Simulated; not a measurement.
`C[Si](F)(F)C=O` + CH₄ → `C[Si](C)(F)F` + `C=O`  (formal exchange of groups at the Si–C bond)

Computed with an electronic-structure code on PBE0-D4/def2-TZVP structures; ΔE is electronic, products minus reactants. CCSD(T)/CBS is the MP2 limit (def2-TZVPP, def2-QZVPP) plus CCSD(T) − MP2 in def2-TZVPP, frozen cores. This one scheme is used for every species. Functionals use def2-TZVPP. Each species was taken in one conformer, which may not be the lowest.

(1) Is it downhill or uphill in electronic energy at CCSD(T)/CBS, and by how much? (Estimate.)

(2) What do these levels give: r2SCAN-D4, ωB97X-V, B2PLYP, PBE, r2SCAN, HF/def2-TZVPP, MP2/def2-TZVPP, SCS-MP2/def2-TZVPP, CCSD/def2-TZVPP, HF/def2-QZVPP, HF/CBS(def2), CCSD/CBS(def2)? (An estimate is asked.)

Largest T1 diagnostic among the species: 0.015.

Answers

(1) Computed: Downhill: ΔE = -26.0 kJ/mol.

(2) Computed: r2SCAN-D4 -24.5, ωB97X-V -24.7, B2PLYP -24.0, PBE -21.1, r2SCAN -24.6, HF/def2-TZVPP -28.9, MP2/def2-TZVPP -27.9, SCS-MP2/def2-TZVPP -26.3, CCSD/def2-TZVPP -27.5, HF/def2-QZVPP -28.9, HF/CBS(def2) -28.9, CCSD/CBS(def2) -27.2 kJ/mol.

From PBE to PBE0 (25 % exact exchange), in def2-TZVPP and without D4, ΔE moves by −4.7 kJ/mol.

Wall-clock times of runs on species here (4 to 11 atoms): PBE0-D4/def2-TZVPP single point (4 runs), 0.25 to 3.2 s each; CCSD(T)/def2-TZVPP single point (4 runs), 0.55 s to 4.1 min each. They ran on 2 to 4 threads of Arm Neoverse V1 or Arm Neoverse V2 (where recorded). Some hosts were shared, and the program was a development build.
